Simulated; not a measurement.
**Molecular dynamics of CH$_{4}$F$_{3}$Si**

Input:

```yaml
crystal:
  periodic: [false, false, false]
  atoms:
    - { symbol: Si, position_ang: [-0.000492, -0.000954, -0.040145] }
    - { symbol: H, position_ang: [-0.00274, -0.004028, 1.563971] }
    - { symbol: H, position_ang: [1.412913, 0.009752, -0.51931] }
    - { symbol: H, position_ang: [-0.713529, 1.218991, -0.520525] }
    - { symbol: H, position_ang: [-0.697567, -1.227358, -0.527461] }
    - { symbol: C, position_ang: [-9.5e-05, -0.000243, 3.209873] }
    - { symbol: F, position_ang: [-0.686203, -1.049439, 3.63764] }
    - { symbol: F, position_ang: [1.254436, -0.068496, 3.629477] }
    - { symbol: F, position_ang: [-0.565323, 1.121676, 3.629877] }
magnetization:
  spin_polarized: true
  initial_magnetization: 1
basis:
  gaussian: { orbitals: def2-SVP }
hamiltonian:
  xc: r2scan
md:
  timestep: 0.5
  n_steps: 200
  ensemble: nve
  temperature: 100.0
  initial_velocities: maxwell_boltzmann
  seed: 3466
```

Launched with:

```bash
$ dft run input.yaml --threads 4 --pin off --max-ram 5120MiB --backend cpu --events-out ev --progress --plain --runs-dir out
```

It starts at the highest image of a converged band. Of that band: A vibrational analysis at the climbing image gives one clearly imaginary mode, 557i cm⁻¹, and a faint second one (35i cm⁻¹) that may be numerical noise or a soft torsion: probably a first-order saddle point.

Output, in part (one step line in 4, the closing report, with atoms numbered from 0):

```
md step     0: t =     0.00 fs  T =   100.0 K  F+E_penalty+E_count = -17113.45441017 eV  E_kin = 0.090482 eV  conserved = -17113.36392817 eV  (30 SCF iters)
md step     4: t =     2.00 fs  T =    94.6 K  F+E_penalty+E_count = -17113.44954150 eV  E_kin = 0.085639 eV  conserved = -17113.36390235 eV  (29 SCF iters)
md step     8: t =     4.00 fs  T =    84.9 K  F+E_penalty+E_count = -17113.44067295 eV  E_kin = 0.076801 eV  conserved = -17113.36387230 eV  (27 SCF iters)
md step    12: t =     6.00 fs  T =    78.1 K  F+E_penalty+E_count = -17113.43450925 eV  E_kin = 0.070629 eV  conserved = -17113.36388046 eV  (28 SCF iters)
md step    16: t =     8.00 fs  T =    73.2 K  F+E_penalty+E_count = -17113.43014014 eV  E_kin = 0.066258 eV  conserved = -17113.36388230 eV  (28 SCF iters)
md step    20: t =    10.00 fs  T =    70.5 K  F+E_penalty+E_count = -17113.42763481 eV  E_kin = 0.063775 eV  conserved = -17113.36385963 eV  (33 SCF iters)
md step    24: t =    12.00 fs  T =    75.0 K  F+E_penalty+E_count = -17113.43175508 eV  E_kin = 0.067895 eV  conserved = -17113.36386040 eV  (29 SCF iters)
md step    28: t =    14.00 fs  T =    86.6 K  F+E_penalty+E_count = -17113.44221207 eV  E_kin = 0.078318 eV  conserved = -17113.36389455 eV  (36 SCF iters)
md step    32: t =    16.00 fs  T =    96.7 K  F+E_penalty+E_count = -17113.45145676 eV  E_kin = 0.087540 eV  conserved = -17113.36391680 eV  (36 SCF iters)
md step    36: t =    18.00 fs  T =   100.2 K  F+E_penalty+E_count = -17113.45460896 eV  E_kin = 0.090691 eV  conserved = -17113.36391820 eV  (35 SCF iters)
md step    40: t =    20.00 fs  T =    97.7 K  F+E_penalty+E_count = -17113.45232921 eV  E_kin = 0.088422 eV  conserved = -17113.36390740 eV  (32 SCF iters)
md step    44: t =    22.00 fs  T =    94.0 K  F+E_penalty+E_count = -17113.44894789 eV  E_kin = 0.085071 eV  conserved = -17113.36387640 eV  (36 SCF iters)
md step    48: t =    24.00 fs  T =    96.8 K  F+E_penalty+E_count = -17113.45147003 eV  E_kin = 0.087586 eV  conserved = -17113.36388392 eV  (34 SCF iters)
md step    52: t =    26.00 fs  T =   104.4 K  F+E_penalty+E_count = -17113.45837912 eV  E_kin = 0.094457 eV  conserved = -17113.36392182 eV  (34 SCF iters)
md step    56: t =    28.00 fs  T =   108.0 K  F+E_penalty+E_count = -17113.46161660 eV  E_kin = 0.097694 eV  conserved = -17113.36392227 eV  (34 SCF iters)
md step    60: t =    30.00 fs  T =   106.9 K  F+E_penalty+E_count = -17113.46064874 eV  E_kin = 0.096764 eV  conserved = -17113.36388503 eV  (28 SCF iters)
md step    64: t =    32.00 fs  T =   110.5 K  F+E_penalty+E_count = -17113.46384606 eV  E_kin = 0.099992 eV  conserved = -17113.36385431 eV  (30 SCF iters)
md step    68: t =    34.00 fs  T =   125.4 K  F+E_penalty+E_count = -17113.47739272 eV  E_kin = 0.113490 eV  conserved = -17113.36390285 eV  (35 SCF iters)
md step    72: t =    36.00 fs  T =   139.5 K  F+E_penalty+E_count = -17113.49021796 eV  E_kin = 0.126235 eV  conserved = -17113.36398344 eV  (35 SCF iters)
md step    76: t =    38.00 fs  T =   135.1 K  F+E_penalty+E_count = -17113.48621908 eV  E_kin = 0.122284 eV  conserved = -17113.36393511 eV  (35 SCF iters)
md step    80: t =    40.00 fs  T =   124.4 K  F+E_penalty+E_count = -17113.47639900 eV  E_kin = 0.112557 eV  conserved = -17113.36384165 eV  (28 SCF iters)
md step    84: t =    42.00 fs  T =   128.1 K  F+E_penalty+E_count = -17113.47979672 eV  E_kin = 0.115901 eV  conserved = -17113.36389574 eV  (28 SCF iters)
md step    88: t =    44.00 fs  T =   135.2 K  F+E_penalty+E_count = -17113.48627961 eV  E_kin = 0.122333 eV  conserved = -17113.36394640 eV  (36 SCF iters)
md step    92: t =    46.00 fs  T =   133.7 K  F+E_penalty+E_count = -17113.48488276 eV  E_kin = 0.120999 eV  conserved = -17113.36388418 eV  (29 SCF iters)
md step    96: t =    48.00 fs  T =   137.4 K  F+E_penalty+E_count = -17113.48814732 eV  E_kin = 0.124314 eV  conserved = -17113.36383287 eV  (29 SCF iters)
md step   100: t =    50.00 fs  T =   157.7 K  F+E_penalty+E_count = -17113.50662142 eV  E_kin = 0.142721 eV  conserved = -17113.36390037 eV  (31 SCF iters)
md step   104: t =    52.00 fs  T =   178.2 K  F+E_penalty+E_count = -17113.52522396 eV  E_kin = 0.161222 eV  conserved = -17113.36400206 eV  (34 SCF iters)
md step   108: t =    54.00 fs  T =   175.9 K  F+E_penalty+E_count = -17113.52307670 eV  E_kin = 0.159122 eV  conserved = -17113.36395453 eV  (35 SCF iters)
md step   112: t =    56.00 fs  T =   163.7 K  F+E_penalty+E_count = -17113.51198239 eV  E_kin = 0.148149 eV  conserved = -17113.36383291 eV  (29 SCF iters)
md step   116: t =    58.00 fs  T =   168.7 K  F+E_penalty+E_count = -17113.51652500 eV  E_kin = 0.152623 eV  conserved = -17113.36390239 eV  (29 SCF iters)
md step   120: t =    60.00 fs  T =   176.6 K  F+E_penalty+E_count = -17113.52373187 eV  E_kin = 0.159762 eV  conserved = -17113.36396941 eV  (36 SCF iters)
md step   124: t =    62.00 fs  T =   172.0 K  F+E_penalty+E_count = -17113.51949729 eV  E_kin = 0.155616 eV  conserved = -17113.36388116 eV  (35 SCF iters)
md step   128: t =    64.00 fs  T =   173.9 K  F+E_penalty+E_count = -17113.52117909 eV  E_kin = 0.157343 eV  conserved = -17113.36383589 eV  (27 SCF iters)
md step   132: t =    66.00 fs  T =   192.9 K  F+E_penalty+E_count = -17113.53843545 eV  E_kin = 0.174511 eV  conserved = -17113.36392418 eV  (36 SCF iters)
md step   136: t =    68.00 fs  T =   207.9 K  F+E_penalty+E_count = -17113.55210956 eV  E_kin = 0.188111 eV  conserved = -17113.36399851 eV  (35 SCF iters)
md step   140: t =    70.00 fs  T =   202.8 K  F+E_penalty+E_count = -17113.54742982 eV  E_kin = 0.183526 eV  conserved = -17113.36390417 eV  (34 SCF iters)
md step   144: t =    72.00 fs  T =   199.7 K  F+E_penalty+E_count = -17113.54457631 eV  E_kin = 0.180737 eV  conserved = -17113.36383883 eV  (27 SCF iters)
md step   148: t =    74.00 fs  T =   212.2 K  F+E_penalty+E_count = -17113.55595732 eV  E_kin = 0.191994 eV  conserved = -17113.36396327 eV  (34 SCF iters)
md step   152: t =    76.00 fs  T =   213.8 K  F+E_penalty+E_count = -17113.55743673 eV  E_kin = 0.193469 eV  conserved = -17113.36396798 eV  (34 SCF iters)
md step   156: t =    78.00 fs  T =   202.2 K  F+E_penalty+E_count = -17113.54678854 eV  E_kin = 0.182933 eV  conserved = -17113.36385548 eV  (35 SCF iters)
md step   160: t =    80.00 fs  T =   202.6 K  F+E_penalty+E_count = -17113.54719775 eV  E_kin = 0.183344 eV  conserved = -17113.36385381 eV  (34 SCF iters)
md step   164: t =    82.00 fs  T =   216.1 K  F+E_penalty+E_count = -17113.55952399 eV  E_kin = 0.195570 eV  conserved = -17113.36395380 eV  (36 SCF iters)
md step   168: t =    84.00 fs  T =   220.0 K  F+E_penalty+E_count = -17113.56298970 eV  E_kin = 0.199029 eV  conserved = -17113.36396064 eV  (34 SCF iters)
md step   172: t =    86.00 fs  T =   214.2 K  F+E_penalty+E_count = -17113.55765544 eV  E_kin = 0.193813 eV  conserved = -17113.36384210 eV  (27 SCF iters)
md step   176: t =    88.00 fs  T =   224.1 K  F+E_penalty+E_count = -17113.56667980 eV  E_kin = 0.202787 eV  conserved = -17113.36389280 eV  (34 SCF iters)
md step   180: t =    90.00 fs  T =   238.2 K  F+E_penalty+E_count = -17113.57956157 eV  E_kin = 0.215556 eV  conserved = -17113.36400602 eV  (34 SCF iters)
md step   184: t =    92.00 fs  T =   231.4 K  F+E_penalty+E_count = -17113.57328524 eV  E_kin = 0.209363 eV  conserved = -17113.36392201 eV  (35 SCF iters)
md step   188: t =    94.00 fs  T =   221.1 K  F+E_penalty+E_count = -17113.56386770 eV  E_kin = 0.200031 eV  conserved = -17113.36383624 eV  (34 SCF iters)
md step   192: t =    96.00 fs  T =   227.7 K  F+E_penalty+E_count = -17113.56995163 eV  E_kin = 0.206054 eV  conserved = -17113.36389748 eV  (33 SCF iters)
md step   196: t =    98.00 fs  T =   237.6 K  F+E_penalty+E_count = -17113.57899654 eV  E_kin = 0.215018 eV  conserved = -17113.36397843 eV  (33 SCF iters)
md step   200: t =   100.00 fs  T =   233.3 K  F+E_penalty+E_count = -17113.57500723 eV  E_kin = 0.211103 eV  conserved = -17113.36390408 eV  (32 SCF iters)
Total energy: -17113.57501636 eV, -628.9122818534 hartree
Atom 0 at    -0.034972     0.025017    -0.562159 Å, force    -0.312514    -0.409620    -0.502030 eV/Å
Atom 1 at     0.541498    -0.220388     0.764351 Å, force     0.143815    -0.010682     0.472833 eV/Å
Atom 2 at     0.464404    -1.069617    -1.472024 Å, force    -0.038140     0.330372     0.052335 eV/Å
Atom 3 at     0.325679     1.384622    -1.027128 Å, force     0.152596     0.100792    -0.127735 eV/Å
Atom 4 at    -1.527117    -0.063494    -0.510879 Å, force     0.056981    -0.009791     0.079514 eV/Å
Atom 5 at     0.072189    -0.019259     3.473198 Å, force    -0.392912    -0.380868     0.210956 eV/Å
Atom 6 at    -0.611535    -1.102276     3.835454 Å, force     0.246827     0.290698    -0.161182 eV/Å
Atom 7 at     1.253601     0.006587     4.052278 Å, force     0.038676     0.057487     0.011390 eV/Å
Atom 8 at    -0.623559     1.071268     3.733442 Å, force     0.104671     0.031612    -0.036081 eV/Å
Dipole moment:     0.030170     0.025820    -0.070738 e Å
```

All steps were run. The conserved energy stayed within 0.011 meV per atom of its start (net change 0.0027 meV per atom), so the integration is sound. The kinetic energy rose, since the run started high on the potential surface and went downhill. It ends in pieces (CF3 + H4Si), so much of that is their flight and rotation, not heat. A run of 0.1 ps of so small a system gives no equilibrium averages.

Between its relaxed ends the band would form H2–C6 and break Si1–H2. These pairs go: H2–C6 1.65 → 2.76 Å, Si1–H2 1.60 → 1.47 Å. In the last frame they stand as before the step (other bonds may differ from the relaxed reactants and products). It ends as CF3 + H4Si. Pairs count as bonded within 1.25 times the sum of covalent radii (0.12 Å more for H–H).

Last frame:

```xyz
9
Properties=species:S:1:pos:R:3
Si -0.035 0.025 -0.562
H 0.541 -0.220 0.764
H 0.464 -1.070 -1.472
H 0.326 1.385 -1.027
H -1.527 -0.064 -0.511
C 0.072 -0.019 3.473
F -0.612 -1.102 3.836
F 1.254 0.007 4.052
F -0.624 1.071 3.733
```

Time of the run: 9.4 min on 4 threads of Arm Neoverse V1, on a shared host, peak memory 0.23 GiB.
